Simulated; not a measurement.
Results of a calculation; reference values are marked as such.
Species: Lr3+. Configuration: [Rn] 5f14.

Code: a radial shooting solver on a logarithmic mesh with Libxc functionals. Model: scalar-relativistic Kohn-Sham, r2SCAN, spin-polarised, spherical densities, finite nucleus; meta-GGA in the generalised Kohn-Sham scheme; Fermi nuclear charge, rms radius 5.95 fm (estimated from 0.836 A^(1/3) + 0.57 fm).

Energy parts (eV):
part                       energy
total                 -1020293.88
kinetic                1268415.47
electron-nucleus      -2643625.96
Hartree                 370738.07
exchange-correlation    -15821.46

Orbitals (lengths in bohr, moments of r in powers of bohr; r(90%) holds 90 % of the orbital's charge):
orbital  occ.  eigenvalue (eV)      <r>  r(90%)
1s          2        -153933.9  0.01142  0.0215
2s          2        -30181.19  0.04789  0.0753
2p          6        -23907.16  0.04633  0.0761
3s          2        -7921.042   0.1240   0.183
3p          6        -6218.011   0.1311   0.196
3d         10        -4990.393   0.1202   0.186
4s          2        -2172.897   0.2657   0.379
4p          6        -1618.148   0.2913   0.420
4d         10        -1147.893   0.3010   0.443
4f         14        -682.3669   0.2898   0.443
5s          2        -528.8414   0.5373   0.756
5p          6        -350.6198   0.6115   0.867
5d         10        -186.9752   0.7026    1.02
6s          2         -97.9606    1.175    1.67
6p          6         -56.2382    1.480    2.13
5f         14         -37.7523   0.9789    1.55

The highest occupied level is 5f at -37.752 eV. The density falls to 0.001 e/bohr^3 at r = 3.19 bohr. For comparison, the ionisation energy in NIST's Atomic Spectra Database is 43.6 eV (semi-empirical). In exact Kohn-Sham theory the highest level is minus the ionisation energy, but local and semilocal functionals leave it too shallow, through self-interaction and a potential that decays too fast; potentials with the right tail come closer. The electron density at the nucleus is 1.781e+07 e/bohr^3 (large components only).

Beside tabulated values, note that scalar-relativistic runs lack spin-orbit coupling.

Time and hardware: the run behind this took 0.31 s of wall time on one thread (processor not recorded).
